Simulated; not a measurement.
The mean radii <r> (bohr) of the occupied orbitals of an atom or ion are listed with their occupations. Method: Dirac Kohn-Sham, PBE, spin-unpolarised, spherical densities, point nucleus; computed with a radial shooting solver on a logarithmic mesh with Libxc functionals.

orbital     occ.      <r>
1s1/2          2  0.01157
2s1/2          2  0.04770
2p1/2          2  0.03802
2p3/2          4  0.04974
3s1/2          2   0.1251
3p1/2          2   0.1168
3p3/2          4   0.1377
3d3/2          4   0.1180
3d5/2          6   0.1240
4s1/2          2   0.2695
4p1/2          2   0.2665
4p3/2          4   0.3060
4d3/2          4   0.2991
4d5/2          6   0.3103
4f5/2          6   0.2921
4f7/2          8   0.2974
5s1/2          2   0.5451
5p1/2          2   0.5606
5p3/2          4   0.6428
5d3/2          4   0.6981
5d5/2          6   0.7255
6s1/2          2    1.179
6p1/2          2    1.294
6p3/2          4    1.529
5f5/2    5.14286   0.9633
5f7/2    6.85714   0.9897

Name the element and its charge. Open shells, if any, are shared by 2j + 1.

Answer. Z = 102, nobelium, charge +4: No4+ in [Rn] 5f12. The 1s radius gives Z: for a bare nucleus <r> = (2 gamma + 1)/(2Z) with gamma = sqrt(1 - (Z/c)^2), 0.01145 bohr for Z = 102, and screening makes it slightly larger (0.01157 here). The occupations add up to 98, and the charge is Z minus that.

Cost: the calculation behind this took 0.29 s of wall time on one thread (processor not recorded).
